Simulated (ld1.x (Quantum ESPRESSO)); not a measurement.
## Pseudopotential generation for nitrogen: PAW, PBEsol, fully relativistic.

N (Z = 7), PAW, made with ld1.x (Quantum ESPRESSO) 7.5 (PBEsol, fully relativistic). Core [He], reference 2s2 2p3. Waves: 2s (bound): rcut 1.10, rcutus 1.20 bohr; 2s channel at 0.05 Ry: rcut 1.10, rcutus 1.20 bohr; 2p (bound): rcut 1.85, rcutus 2.20 bohr; 2p channel at 0.9 Ry: rcut 1.85, rcutus 2.20 bohr. Local part: all-electron potential smoothed inside 1.45 bohr (lloc = -1). Core correction: a·sin(br)/r model core inside 0.95 bohr. Augmentation charge: PSQ, radius 1.20 bohr.

Open shells are filled in proportion to 2j + 1 (rel_dist='average').

(1) Tests: 2s2 2p2; 2s2 2p1; 2s2 2p0; 2s2 2p2.5; 2s0 2p5; 2s1 2p4; 2s1 2p0. Which has the largest error in its energy relative to the reference configuration, and how large is it?

The ghost test of this file was not conclusive.

Answers

(1) 2s1 2p0, with -33 meV (all-electron minus pseudo) on +166.66 eV.

Timing: the calculation behind this took 2.7 s of wall time on one thread (processor not recorded).
